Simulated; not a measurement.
The numbers below are computed, except where a source is named.
Ionisation ladder of uranium, from U to U9+. Each ion is in the ground configuration listed by NIST, and IE = E(next ion) - E(this ion). Level of theory: scalar-relativistic Kohn-Sham, r2SCAN, spin-polarised, spherical densities, finite nucleus; open shells are filled with parallel spins first (spin-orbit coupling, left out, can overturn this in heavy ions); meta-GGA in the generalised Kohn-Sham scheme; Fermi nuclear charge, rms radius 5.8571 fm (a radial shooting solver on a logarithmic mesh with Libxc functionals).

U: configuration [Rn] 5f3 6d1 7s2; E (hartree) -27964.7549; IE, Delta-SCF (eV) 5.729; IE, NIST (eV) 6.194; kind exp.; error (eV) -0.465
U+: configuration [Rn] 5f3 7s2; E (hartree) -27964.5444; IE, Delta-SCF (eV) 10.641; IE, NIST (eV) 11.6; kind exp.; error (eV) -0.959
U2+: configuration [Rn] 5f4; E (hartree) -27964.1534; IE, Delta-SCF (eV) 19.938; IE, NIST (eV) 19.8; kind exp.; error (eV) +0.138
U3+: configuration [Rn] 5f3; E (hartree) -27963.4206; IE, Delta-SCF (eV) 33.048; IE, NIST (eV) 37; kind exp.; error (eV) -3.652
U4+: configuration [Rn] 5f2; E (hartree) -27962.2062; IE, Delta-SCF (eV) 47.488; IE, NIST (eV) 46; kind theory; error (eV) +1.488
U5+: configuration [Rn] 5f1; E (hartree) -27960.4610; IE, Delta-SCF (eV) 63.013; IE, NIST (eV) 62; kind semi-emp.; error (eV) +1.013
U6+: configuration [Rn]; E (hartree) -27958.1453; IE, Delta-SCF (eV) 92.872; IE, NIST (eV) 89; kind theory; error (eV) +3.872
U7+: configuration [Hg] 6p5; E (hartree) -27954.7324; IE, Delta-SCF (eV) 105.58; IE, NIST (eV) 101; kind theory; error (eV) +4.6
U8+: configuration [Hg] 6p4; E (hartree) -27950.8524; IE, Delta-SCF (eV) 118.07; IE, NIST (eV) 116; kind theory; error (eV) +2.1
U9+: configuration [Hg] 6p3; E (hartree) -27946.5132; IE, Delta-SCF (eV) 136.66; IE, NIST (eV) 129; kind theory; error (eV) +7.8

Reference values: NIST Atomic Spectra Database (exp. = measured, semi-emp. = semi-empirical, theory = theoretical value adopted there). Errors are taken from the NIST values before rounding. The ionisation energy per charge of the ion left behind rises most, in proportion, at U6+ ([Rn]), from 10.502 to 13.267 eV. Against the entries that are not theoretical the mean signed error is -4.7 % and the largest -10.0 %. Open shells are spherical and high-spin; term and fine-structure splittings are not resolved. Spin-orbit splitting is averaged out at the scalar-relativistic level.

Cost: 11 timed runs behind this took 0.23 to 3.1 s of wall time each (median 0.28 s), on one thread (processor not recorded).
